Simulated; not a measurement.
`C[CH](F)[SnH2][F]` + `N=C=O` → `O=C=[N][SnH2][F]` + `CCF`  (ligand exchange at the Sn–C bond)

Computed with an electronic-structure code on PBE0-D4/def2-TZVP structures; ΔE is electronic, products minus reactants. CCSD(T)/CBS adds triple-zeta CCSD(T) − MP2 to the extrapolated MP2 energy (def2 sets, frozen cores). This one scheme is used for every species. DFT in def2-TZVPP. def2 core potentials past Kr. For Sn outer-core shells are correlated without core-valence functions, which leaves a few kJ/mol of doubt a bond. One conformer a species, not always the lowest.

```csv
level,ΔE (kcal/mol)
PBE0-D4,-19.3
PBE0,-19.8
CCSD/def2-TZVPP,-22.2
HF/CBS(def2),-28.9
```

Q: What does CCSD(T)/CBS give? (An estimate is asked.)

A: the program gave: -20.7 kcal/mol. The listed levels differ from it by 1.4, 0.9, -1.5, -8.2 kcal/mol.

Largest T1 diagnostic among the species: 0.018.

In def2-TZVPP, CCSD(T) changes the Hartree–Fock value by +7.3 kcal/mol (the triples alone add +0.9 kcal/mol) and MP2 changes it by +6.6 kcal/mol. From PBE to PBE0 (25 % exact exchange), in def2-TZVPP and without D4, ΔE moves by −2.4 kcal/mol. The D4 term adds +0.9 kcal/mol with B3LYP and +0.5 kcal/mol with PBE0; it sums over pairs of atoms, weighted by their polarisabilities, and B3LYP, whose exchange is more repulsive, gets the larger term.

B3LYP here is the variant with VWN-RPA as its local correlation; programs differ in this.

CCSD(T)/CBS has its own doubt, a few kJ/mol and more with outer-core shells, so smaller differences from it don't rank the levels.

Wall-clock times of runs on species here (4 to 11 atoms): PBE0-D4/def2-TZVPP single point (4 runs), 1.1 to 3.4 s each; PBE0-D4/def2-TZVP vibrational analysis (3 runs), 16 to 58 s each; CCSD(T)/def2-TZVPP single point (4 runs), 3.2 s to 6.6 min each; PBE0-D4/def2-TZVP relaxation (4 runs), 9.5 to 58 s each. They ran on 2 to 4 threads of Arm Neoverse V1 (where recorded). Some hosts were shared, and the program was a development build.
